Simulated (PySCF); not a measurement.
Tc(CO)4(NH3), C4H3NO4Tc (doublet state).
Bonds: Tc1–C2, Tc1–N4, Tc1–C8, Tc1–C10, Tc1–C12, C2–O3, C8–O9, C10–O11, C12–O13. Hydrogens: H5, H6, H7 on N4.

Computed, not measured: PBE0-D3(BJ)/def2-SVP geometry optimisation, gas phase, def2 core potentials past Kr in PySCF.

Task: Give the optimised bond lengths and angles.

Result: 
| bond | length (Å) |
| --- | --- |
| Tc1–C2 | 1.895 |
| Tc1–N4 | 2.254 |
| Tc1–C8, Tc1–C12 | 1.977 |
| Tc1–C10 | 1.911 |
| C2–O3 | 1.152 |
| N4–H5, N4–H6, N4–H7 | 1.019 |
| C8–O9, C12–O13 | 1.149 |
| C10–O11 | 1.149 |

Bonds in one row agree within 0.01 Å and their mean is given. A selection of angles:
| angle | degrees |
| --- | --- |
| C2–Tc1–N4 | 96.4 |
| C2–Tc1–C8 | 97.0 |
| C2–Tc1–C10 | 92.0 |
| N4–Tc1–C8 | 89.4 |
| N4–Tc1–C10 | 171.7 |
| C8–Tc1–C10 | 89.5 |
| C8–Tc1–C12 | 166.2 |
| Tc1–C2–O3 | 177.5 |
| Tc1–C8–O9 | 178.1 |
| Tc1–C10–O11 | 179.6 |
| H5–N4–Tc1 | 111.6 |
| H6–N4–Tc1 | 112.0 |
| H7–N4–Tc1 | 112.4 |

The C–Tc distances run from 1.895 Å (Tc1–C2) to 1.977 Å (Tc1–C12), a spread of 0.082 Å. Tc1 (technetium bonded to 4 C and N) is square pyramidal (τ5 = (β − α)/60° = 0.09 from the two widest angles, 171.7° and 166.2° (0 for a square pyramid, 1 for a trigonal bipyramid)). N4 (nitrogen bonded to Tc and 3 H) is tetrahedral (angles from 106.7° to 112.4°). All 4 C–O bonds measure 1.149 to 1.152 Å.

Point group: near Cs, missed by 0.23 Å at most; the miss may be what the optimiser left on a soft mode. No PBE0-D3(BJ)/def2-SVP frequencies stand behind this structure, so it isn't proved a minimum. ⟨S²⟩ = 0.755 (exact for a doublet: 0.75).

The PBE0-D3(BJ)/def2-SVP geometry optimisation behind this (13 atoms in its input) needed 5.4 min (wall time) on one thread of Arm Neoverse V2, with a peak memory of 0.97 GiB. The host was shared, so the time is rough.
